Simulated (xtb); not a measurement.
C2H10BN, charge -1, doublet, at the geometry of the source list (a state made from the parent by changing its charge; the spin is typed, not shown lowest). Base run: GFN2-xTB run with xtb 6.7.1.

Input for xtb:
```
$ xtb mol.xyz --gfn 2 --chrg -1 --uhf 1 --json

# file mol.xyz
14

B      1.25460000     0.28220000     0.81690000
H      1.84900000    -0.72330000     1.06550000
H      1.76290000     0.91750000    -0.05490000
H      1.03460000     0.93010000     1.79660000
C     -0.10710000    -1.14110000    -0.83750000
N     -0.21740000    -0.18940000     0.25800000
C     -1.03850000     0.95350000    -0.11320000
H     -1.08970000    -1.47870000    -1.18160000
H      0.41760000    -0.66330000    -1.66360000
H      0.47850000    -1.99910000    -0.51580000
H     -0.63880000    -0.65320000     1.05850000
H     -2.04080000     0.64840000    -0.42920000
H     -0.55050000     1.48220000    -0.93080000
H     -1.11440000     1.63410000     0.73130000
```

Each row names what was changed in the base input (with any setting that the change needs).

| change | ΔE vs base (kJ/mol) | G_solv (kcal/mol) | SCF cycles |
|---|---|---|---|
| base | 0.00 | - | 11 |
| acc = 0.0001 | 0.00 | - | 17 |
| acc = 0.1 | 0.00 | - | 14 |
| file = coord | 0.00 | - | 11 |
| gbsa = thf | -212.3 | -56.84 | 12 |
| alpb = toluene | -209.3 | -50.60 | 11 |
| etemp = 1000 | 0.00 | - | 11 |
| acc = 1000 | 0.00 | - | 7 |

ALPB and GBSA are two models with their own fitted parameters for each solvent, which aren't always the measured dielectric constant.
